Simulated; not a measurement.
## Relative stability

The two ends of one reaction step of CH3BF3, doublet (PBE0-D4/def2-TZVP).

A:

```json
{"atom": "H1", "x (Å)": "0.2892", "y (Å)": "-0.3022", "z (Å)": "1.2930"}
{"atom": "B2", "x (Å)": "0.8620", "y (Å)": "-0.4654", "z (Å)": "0.1919"}
{"atom": "C3", "x (Å)": "-0.6707", "y (Å)": "0.3659", "z (Å)": "-0.1795"}
{"atom": "F4", "x (Å)": "-1.7402", "y (Å)": "-0.3392", "z (Å)": "0.1200"}
{"atom": "F5", "x (Å)": "-0.5738", "y (Å)": "0.4721", "z (Å)": "-1.5024"}
{"atom": "F6", "x (Å)": "-0.7599", "y (Å)": "1.5690", "z (Å)": "0.3452"}
{"atom": "H7", "x (Å)": "1.7704", "y (Å)": "0.2729", "z (Å)": "-0.0252"}
{"atom": "H8", "x (Å)": "0.8230", "y (Å)": "-1.5731", "z (Å)": "-0.2429"}
```

B:

H1  (-0.788, 0.133, 1.149)
B2  (1.689, -0.852, 0.097)
C3  (-1.113, 0.502, 0.174)
F4  (-2.308, 0.028, -0.150)
F5  (-0.239, 0.096, -0.772)
F6  (-1.153, 1.827, 0.149)
H7  (2.344, 0.119, -0.109)
H8  (1.570, -1.851, -0.538)
(Å)

Computed with an electronic-structure code (basis: def2-TZVPP); correlated methods freeze the cores; orbitals are unrestricted. B3LYP uses VWN-RPA correlation.

Problem. Which structure is lower at CCSD(T), and by how much? (An estimate is asked for; the value comes from the calculation.)

Solution. The calculation gives: B, by 0.34 kcal/mol (electronic energy, against the other); a gap this small isn't resolved in one triple-zeta basis. By their contacts, A is CH₃BF₃ ([BH3][C]([F])([F])[F]) and B is a complex of CHF₃ ([F][CH]([F])[F]) + BH₂.

Problem. Do the other methods give the same order? (Judge from chemistry; the calculation decides.)

Solution. Computed: Not all: SPW92, PBE-D4, BLYP-D4, r2SCAN-D4, B97M-V, PBE0-D4, B3LYP-D4, r2SCAN0-D4, CAM-B3LYP-D4, wB97X-V, wB97M-V, B2PLYP, PBE-QIDH, RPA on PBE give the other order.

```json
{"method": "SPW92", "E(B) − E(A) (kcal/mol)": "20.06"}
{"method": "PBE-D4", "E(B) − E(A) (kcal/mol)": "11.58"}
{"method": "BLYP-D4", "E(B) − E(A) (kcal/mol)": "7.08"}
{"method": "r2SCAN-D4", "E(B) − E(A) (kcal/mol)": "8.38"}
{"method": "B97M-V", "E(B) − E(A) (kcal/mol)": "6.29"}
{"method": "PBE0-D4", "E(B) − E(A) (kcal/mol)": "7.16"}
{"method": "B3LYP-D4", "E(B) − E(A) (kcal/mol)": "4.23"}
{"method": "r2SCAN0-D4", "E(B) − E(A) (kcal/mol)": "5.24"}
{"method": "BHLYP-D4", "E(B) − E(A) (kcal/mol)": "-0.83"}
{"method": "CAM-B3LYP-D4", "E(B) − E(A) (kcal/mol)": "3.88"}
{"method": "wB97X-V", "E(B) − E(A) (kcal/mol)": "5.04"}
{"method": "wB97M-V", "E(B) − E(A) (kcal/mol)": "5.29"}
{"method": "B2PLYP", "E(B) − E(A) (kcal/mol)": "1.67"}
{"method": "PBE-QIDH", "E(B) − E(A) (kcal/mol)": "2.47"}
{"method": "RPA on PBE", "E(B) − E(A) (kcal/mol)": "0.59"}
{"method": "HF", "E(B) − E(A) (kcal/mol)": "-16.33"}
{"method": "MP2", "E(B) − E(A) (kcal/mol)": "-1.67"}
{"method": "CCSD", "E(B) − E(A) (kcal/mol)": "-2.63"}
{"method": "CCSD(T)", "E(B) − E(A) (kcal/mol)": "-0.34"}
```

The T1 diagnostic stays at or below 0.016. ⟨S²⟩ of the unrestricted Hartree–Fock references: 0.75 to 0.77 (a pure state has 0.75).

Labels in which every atom is bracketed show which atoms are joined, not bond orders.

For scale, one of the runs: CCSD(T)/def2-TZVPP, 197 basis functions, launched by `dft run in.yaml --threads 8 --pin off --events-out ev --progress --plain --max-ram 19148MiB`. The run took 3.2 min on 8 CPU threads of an Arm Neoverse V1 (shared host), with 7.3 GiB of host memory at its peak.
